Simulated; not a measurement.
Pt(S2CMe)2 (C4H6PtS4). Total charge 0; triplet. Geometry PBE0-D4/def2-SVP; atoms count from 1.

```csv
atom,x (Å),y (Å),z (Å)
Pt1,0.0683,0.0346,-0.0884
S2,-0.7061,2.1721,-0.2079
C3,0.6874,2.6910,0.7301
C4,0.8268,4.0008,1.4049
S5,1.5481,1.2224,1.1695
H6,1.8857,4.2072,1.6285
H7,0.4574,4.8097,0.7544
H8,0.2666,4.0578,2.3597
S9,0.8019,-2.2218,0.0322
C10,-0.5362,-2.6124,-0.9242
C11,-0.8849,-4.0033,-1.3125
S12,-1.4650,-1.2669,-1.3529
H13,-1.4481,-4.0172,-2.2562
H14,0.0192,-4.6215,-1.4061
H15,-1.5212,-4.4525,-0.5310
```

In the def2 sets Pt takes a core potential; there is no spin–orbit coupling. At PBE0-D4/def2-TZVP a singlet of charge 0 lies 1.82 eV below the triplet, each at its own geometry.

(1) Estimate the Mulliken populations from the PBE0/def2-TZVP orbitals of the program.

(2) Where does the spin sit?

(3) And the Mayer bond orders between bonded heavy atoms (over 0.3)?

Answers

(1) 
```csv
atom,charge (e),spin (α − β),d electrons
Pt1,0.31,0.32,8.47
S2,-0.14,0.47,–
C3,0.03,0.65,–
C4,-0.37,-0.06,–
S5,-0.14,0.47,–
H6,0.14,0.01,–
H7,0.14,0.01,–
H8,0.13,0.06,–
S9,-0.18,0.02,–
C10,0.15,0.03,–
C11,-0.35,0.00,–
S12,-0.18,0.02,–
H13,0.15,0.00,–
H14,0.15,0.00,–
H15,0.16,0.00,–
```
Mulliken values and Mayer orders depend strongly on the basis.

(2) Summed by element: Pt 0.32, S 0.98, C 0.63, H 0.08, of 2 unpaired in all. Largest on single atoms: C3 0.65, S2 0.47, S5 0.47.

(3) Pt1–S2 1.01 (2.28 Å); Pt1–S5 1.01 (2.28 Å); Pt1–S9 0.71 (2.38 Å); Pt1–S12 0.71 (2.38 Å); S2–C3 1.12 (1.76 Å); C3–C4 0.99 (1.48 Å); C3–S5 1.12 (1.76 Å); S9–C10 1.41 (1.69 Å); C10–C11 0.95 (1.49 Å); C10–S12 1.41 (1.69 Å).
